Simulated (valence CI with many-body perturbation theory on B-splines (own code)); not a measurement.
**E1 line list for No86+**

Computed by valence CI with perturbative core correlation (CI+MBPT): six valence electrons over a frozen Dirac-Fock core [Ne], a basis of 9 s, 9 p, 8 d, 6 f, 3 g, 1 h functions for each j, with the one-electron correlation potential Σ1, the two-electron term Σ2, the three-electron term Σ3, Breit, model QED; selected CI, second order for the rest, scaled by the run's own slope (own B-spline code, finite nucleus).

No measured spectrum was set against this ion. As an estimate, large intervals hold to a few tenths of a per cent, small ones and those within an open d or f shell to about a per cent. Among the levels kept, up to 1400 cm⁻¹ of a level comes from second order outside the variational space, and about a tenth of that is noise between levels of different J, which matters for small intervals.

Lines 1 to 50 of 194 in falling wavelength, among levels below 184.85 Ry, chosen from the strongest by gf and those to the six lowest levels. Wavelengths and rates use the calculated energies. Electric multipoles are in the length gauge with retardation, E1 and E2 with the static RPA response of the core. Weak lines are less certain than strong ones. Lines between different terms over intervals too small for the method are left out, as are lines whose strength nearly cancels. The highest levels of a list are the least certain.

Levels are named by their leading jj configuration (3d3/2^4 stands for four electrons in 3d with j = 3/2), which in mixed levels can hold well under half, so a name can repeat and another be missing. Letters in brackets count levels of one name in rising energy.

```tsv
λ vac (Å)	Upper	Lower	A (s⁻¹)	S (a.u.)
64.53	(3s 3p1/2^2 3p3/2^2 3d3/2) J=2 [a]	(3s^2 3p1/2 3p3/2^2 3d3/2) J=1 [d]	7.17e+08	4.76e-04
55.08	(3s 3p1/2^2 3p3/2^2 3d3/2) J=2 [a]	(3s^2 3p1/2 3p3/2^2 3d3/2) J=2 [c]	1.53e+09	6.32e-04
53.42	(3s 3p1/2^2 3p3/2^2 3d3/2) J=1 [b]	(3s^2 3p1/2 3p3/2^2 3d3/2) J=1 [d]	2.24e+09	5.06e-04
51.67	(3s 3p1/2^2 3p3/2^2 3d3/2) J=3	(3s^2 3p1/2 3p3/2^2 3d3/2) J=2 [c]	7.28e+09	3.47e-03
48.74	(3s 3p1/2^2 3p3/2^2 3d3/2) J=1 [b]	(3s^2 3p1/2 3p3/2^2 3d3/2) J=1 [c]	2.84e+09	4.87e-04
48.31	(3s 3p1/2^2 3p3/2^2 3d3/2) J=3	(3s^2 3p1/2 3p3/2^2 3d3/2) J=3 [b]	2.27e+09	8.86e-04
47.37	(3s 3p1/2^2 3p3/2^2 3d3/2) J=2 [b]	(3s^2 3p1/2 3p3/2^2 3d3/2) J=1 [d]	6.74e+09	1.77e-03
47.26	(3s 3p1/2^2 3p3/2^2 3d3/2) J=4	(3s^2 3p1/2 3p3/2^2 3d3/2) J=3 [b]	1.94e+10	9.12e-03
46.77	(3s 3p1/2^2 3p3/2^2 3d3/2) J=1 [b]	(3s^2 3p1/2 3p3/2^2 3d3/2) J=2 [c]	2.63e+09	3.98e-04
45.60	(3s 3p1/2^2 3p3/2^2 3d3/2) J=0	(3s^2 3p1/2 3p3/2^2 3d3/2) J=1 [c]	1.02e+10	4.75e-04
44.43	(3s 3p1/2^2 3p3/2^2 3d3/2) J=3	(3s^2 3p1/2 3p3/2^2 3d3/2) J=2 [b]	1.06e+09	3.20e-04
43.77	(3s^2 3p1/2 3p3/2 3d3/2^2) J=3 [a]	(3s^2 3p1/2 3p3/2^2 3d3/2) J=2 [c]	1.17e+09	3.40e-04
43.66	(3s 3p1/2^2 3p3/2^2 3d3/2) J=2 [b]	(3s^2 3p1/2 3p3/2^2 3d3/2) J=1 [c]	1.82e+10	3.73e-03
43.28	(3s^2 3p1/2 3p3/2 3d3/2^2) J=2	(3s^2 3p1/2 3p3/2^2 3d3/2) J=3 [b]	2.37e+09	4.74e-04
42.22	(3s 3p1/2^2 3p3/2^2 3d3/2) J=2 [c]	(3s^2 3p1/2 3p3/2^2 3d3/2) J=1 [d]	1.46e+10	2.71e-03
42.07	(3s 3p1/2^2 3p3/2^2 3d3/2) J=2 [b]	(3s^2 3p1/2 3p3/2^2 3d3/2) J=2 [c]	7.87e+09	1.45e-03
41.78	(3s 3p1/2^2 3p3/2^2 3d3/2) J=2 [a]	(3s^2 3p1/2 3p3/2^2 3d3/2) J=3 [a]	6.51e+09	1.17e-03
41.34	(3s^2 3p1/2 3p3/2 3d3/2^2) J=3 [a]	(3s^2 3p1/2 3p3/2^2 3d3/2) J=3 [b]	7.63e+09	1.86e-03
41.31	(3s 3p1/2^2 3p3/2^3) J=2	(3s^2 3p1/2 3p3/2^3) J=2	2.64e+10	4.60e-03
41.28	(3s 3p1/2^2 3p3/2^2 3d3/2) J=1 [a]	(3s^2 3p1/2 3p3/2^2 3d3/2) J=1 [b]	1.91e+10	1.99e-03
40.93	(3s 3p1/2^2 3p3/2^2 3d3/2) J=3	(3s^2 3p1/2 3p3/2^2 3d3/2) J=4	4.69e+09	1.11e-03
40.76	(3s 3p1/2^2 3p3/2^2 3d3/2) J=1 [b]	(3s^2 3p1/2 3p3/2^2 3d3/2) J=2 [b]	2.71e+09	2.71e-04
40.36	(3s 3p1/2^2 3p3/2^2 3d3/2) J=2 [a]	(3s^2 3p1/2 3p3/2^2 3d3/2) J=2 [a]	3.29e+10	5.34e-03
40.35	(3s^2 3p1/2 3p3/2 3d3/2^2) J=3 [b]	(3s^2 3p1/2 3p3/2^2 3d3/2) J=2 [c]	2.90e+09	6.59e-04
40.17	(3s 3p1/2^2 3p3/2^2 3d3/2) J=4	(3s^2 3p1/2 3p3/2^2 3d3/2) J=4	3.31e+10	9.52e-03
40.14	(3s^2 3p1/2 3p3/2 3d3/2^2) J=2	(3s^2 3p1/2 3p3/2^2 3d3/2) J=2 [b]	6.78e+09	1.08e-03
40.02	(3s 3p1/2^2 3p3/2^2 3d3/2) J=1 [c]	(3s^2 3p1/2 3p3/2^2 3d3/2) J=1 [c]	2.16e+10	2.05e-03
39.96	(3s 3p1/2^2 3p3/2^2 3d3/2) J=1 [a]	(3s^2 3p1/2 3p3/2^2 3d3/2) J=0	1.45e+10	1.37e-03
39.79	(3s 3p1/2^2 3p3/2^2 3d3/2) J=3	(3s^2 3p1/2 3p3/2^2 3d3/2) J=3 [a]	3.61e+10	7.85e-03
39.66	(3s 3p1/2^2 3p3/2^3) J=2	(3s^2 3p1/2 3p3/2^3) J=1	4.43e+10	6.82e-03
39.65	(3s 3p1/2^2 3p3/2^2 3d3/2) J=1 [a]	(3s^2 3p1/2 3p3/2^2 3d3/2) J=2 [a]	1.87e+10	1.72e-03
39.15	(3s^2 3p1/2 3p3/2^2 3d3/2) J=1 [a]	(3s^2 3p1/2 3p3/2^3) J=2	2.12e+10	1.89e-03
39.08	(3s 3p1/2^2 3p3/2^2 3d3/2) J=4	(3s^2 3p1/2 3p3/2^2 3d3/2) J=3 [a]	1.82e+10	4.83e-03
38.80	(3s 3p1/2^2 3p3/2^2 3d3/2) J=2 [a]	(3s^2 3p1/2 3p3/2^2 3d3/2) J=1 [a]	4.05e+10	5.83e-03
38.68	(3s 3p1/2^2 3p3/2^2 3d3/2) J=1 [c]	(3s^2 3p1/2 3p3/2^2 3d3/2) J=2 [c]	1.29e+10	1.10e-03
38.68	(3s^2 3p1/2 3p3/2 3d3/2^2) J=1	(3s^2 3p1/2 3p3/2^2 3d3/2) J=2 [b]	7.91e+10	6.77e-03
38.50	(3s 3p1/2^2 3p3/2^2 3d3/2) J=3	(3s^2 3p1/2 3p3/2^2 3d3/2) J=2 [a]	2.79e+10	5.49e-03
38.46	(3s^2 3p1/2 3p3/2 3d3/2^2) J=3 [a]	(3s^2 3p1/2 3p3/2^2 3d3/2) J=2 [b]	4.63e+09	9.10e-04
38.27	(3s^2 3p1/2 3p3/2 3d3/2^2) J=3 [b]	(3s^2 3p1/2 3p3/2^2 3d3/2) J=3 [b]	2.13e+10	4.13e-03
38.22	(3s^2 3p1/2 3p3/2 3d3/2^2) J=4	(3s^2 3p1/2 3p3/2^2 3d3/2) J=3 [b]	1.00e+10	2.48e-03
38.14	(3s 3p1/2^2 3p3/2^2 3d3/2) J=1 [a]	(3s^2 3p1/2 3p3/2^2 3d3/2) J=1 [a]	1.39e+10	1.14e-03
37.95	(3s 3p1/2^2 3p3/2^2 3d3/2) J=2 [c]	(3s^2 3p1/2 3p3/2^2 3d3/2) J=2 [c]	2.81e+10	3.79e-03
37.68	(3s^2 3p1/2 3p3/2^2 3d3/2) J=2 [a]	(3s^2 3p1/2 3p3/2^3) J=2	1.20e+10	1.58e-03
37.66	(3s^2 3p1/2 3p3/2^2 3d3/2) J=1 [a]	(3s^2 3p1/2 3p3/2^3) J=1	1.97e+10	1.56e-03
37.14	(3s 3p1/2^2 3p3/2^2 3d3/2) J=2 [b]	(3s^2 3p1/2 3p3/2^2 3d3/2) J=2 [b]	5.50e+10	6.95e-03
37.02	(3s 3p1/2^2 3p3/2^2 3d3/2) J=1 [b]	(3s^2 3p1/2 3p3/2^2 3d3/2) J=1 [b]	2.62e+10	1.97e-03
36.51	(3s^2 3p1/2 3p3/2^2 3d3/2) J=3 [a]	(3s^2 3p1/2 3p3/2^3) J=2	1.00e+10	1.68e-03
36.51	(3s^2 3p1/2 3p3/2 3d3/2^2) J=2	(3s^2 3p1/2 3p3/2^2 3d3/2) J=1 [b]	6.94e+09	8.34e-04
36.33	(3s^2 3p1/2^2 3d3/2 3d5/2) J=2	(3s^2 3p1/2^2 3p3/2 3d5/2) J=1	1.32e+10	1.57e-03
36.32	(3s^2 3p1/2 3p3/2^2 3d3/2) J=1 [b]	(3s^2 3p1/2 3p3/2^3) J=2	1.11e+11	7.84e-03
```

Timing: the calculation behind this took 6.2 min of wall time on one thread of Intel Xeon at 2.3 GHz. The host was shared, so the time is rough.
